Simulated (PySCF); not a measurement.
Two species compared at the same levels of theory.

First species: C6H8Si.
InChI=1S/C6H8Si/c1-2-7-5-3-4-6-7/h1,3-4,7H,5-6H2

Second species: C₅H₅F₂NO₂.
InChI=1S/C5H5F2NO2/c6-4-5(7)10-3(1-8)2-9-4/h3-5H,2H2/t3-,4+,5+/m1/s1

Levels: B3LYP/def2-SVPD for HOMO energy, LUMO energy, HOMO–LUMO gap and static isotropic polarisability; TDDFT B3LYP/def2-SVPD for lowest singlet excitation. Geometries: PBE0-D3(BJ)/def2-SVP. Each species is one conformer at its optimised geometry, gas phase, non-relativistic unless stated; the electronic structure was computed with PySCF and density fitting.

| property | column X | column Y |
| --- | --- | --- |
| HOMO energy | -6.93 eV | -8.50 eV |
| LUMO energy | -0.29 eV | -0.65 eV |
| HOMO–LUMO gap | 6.64 eV | 7.85 eV |
| lowest singlet excitation | 5.86 eV | 6.76 eV |
| static isotropic polarisability | 92.9 au | 69.7 au |

Which column belongs to which species?

Column X is the first species and column Y the second. The first has 15 atoms and 58 electrons, the second 15 and 76.

How does each property change from the first species to the second?

HOMO energy -1.57 eV; LUMO energy -0.36 eV; HOMO–LUMO gap +1.21 eV; lowest singlet excitation +0.90 eV; static isotropic polarisability -23.2 au.

On the first: The principal polarisabilities are 76.8, 89.9 and 112.0 au; their mean is the isotropic value. No computed singlet falls in the visible range (750 to 380 nm, 1.65 to 3.26 eV); S1 lies 2.60 eV above its blue end.

On the second: S1 lies 1.09 eV below the HOMO–LUMO gap; its leading configuration is HOMO→LUMO, weight 0.92. The principal polarisabilities are 59.1, 61.8 and 88.3 au; their mean is the isotropic value.

Run times: of two timed runs behind this (TDDFT B3LYP/def2-SVPD; inputs of 15 atoms), the shorter took 45 s of wall time and the longer 2.8 min, on one thread (processor not recorded).
